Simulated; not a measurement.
Values are calculated unless marked as measured or tabulated.
Fr45+, configuration [Kr] 4d6 (the NIST ground configuration). Code: a radial shooting solver on a logarithmic mesh with Libxc functionals. Model: Dirac Kohn-Sham, BLYP, spin-unpolarised, spherical densities, finite nucleus; open shells fill j = l - 1/2 first; Fermi nuclear charge, rms radius 5.6951 fm.

Spin-orbit splittings of the eigenvalues, e(l+1/2) - e(l-1/2), with zeta = 2 splitting/(2l+1) and mean radii in bohr:

| shell | occ. | splitting (eV) | zeta (eV) | <r> j=l-1/2 | <r> j=l+1/2 |
|---|---|---|---|---|---|
| 2p | 6 | 2910 | 1940 | 0.05010 | 0.05964 |
| 3p | 6 | 674.4 | 449.6 | 0.1492 | 0.1658 |
| 3d | 10 | 141.2 | 56.47 | 0.1434 | 0.1483 |
| 4p | 6 | 211.8 | 141.2 | 0.3200 | 0.3455 |
| 4d | 6 | 43.76 | 17.50 | 0.3336 | 0.3407 |

Cost: the run behind this needed 0.14 s (wall time) on one thread (processor not recorded).
